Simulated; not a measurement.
Mg(OMe)2 (C₂H₆MgO₂). Total charge 0; singlet. Geometry r2SCAN-D4/def2-SVP, basis def2-TZVP.

| atom | x (Å) | y (Å) | z (Å) |
| --- | --- | --- | --- |
| Mg1 | -0.012 | -0.004 | -0.006 |
| O2 | 0.540 | -1.682 | 0.134 |
| C3 | 0.979 | -2.984 | 0.248 |
| H4 | 0.257 | -3.708 | -0.182 |
| H5 | 1.136 | -3.280 | 1.306 |
| H6 | 1.944 | -3.146 | -0.275 |
| O7 | -0.560 | 1.675 | -0.144 |
| C8 | -0.977 | 2.985 | -0.247 |
| H9 | -2.059 | 3.062 | -0.478 |
| H10 | -0.439 | 3.532 | -1.049 |
| H11 | -0.809 | 3.551 | 0.693 |

| run | HOMO (eV) | LUMO (eV) |
| --- | --- | --- |
| A | -5.96 | -1.85 |
| B | -7.07 | -1.10 |
| C | -8.55 | -0.54 |
| D | -6.86 | -1.42 |
| E | -9.87 | 0.79 |
| F | -5.58 | -1.88 |

LC-ωPBE has ω = 0.4 bohr⁻¹. B3LYP takes the VWN-RPA correlation.

The runs used B3LYP, B97M-V, BHLYP, LC-ωPBE, PBE, PBE0. Estimate which is which.

A B97M-V (0 % exact exchange); B PBE0 (25 % exact exchange); C BHLYP (50 % exact exchange); D B3LYP (20 % exact exchange); E LC-ωPBE (range-separated); F PBE (0 % exact exchange). Exact exchange lowers occupied and raises empty levels; among semilocal functionals meta-GGAs tend to open the gap a little, and such runs are hard to tell apart. The gap grows from 3.70 eV (PBE) to 10.66 eV (LC-ωPBE).

Timing: 6 timed runs behind this (inputs of 11 atoms) took 1.5 to 7.5 s of wall time each (median 2 s), on 4 threads of Arm Neoverse V1. For example: LC-wPBE/def2-TZVP single point, 1.9 s; B97M-V/def2-TZVP single point, 7.5 s. This isn't a like-for-like benchmark. The hosts were shared, so the times are rough. The program was a development build.
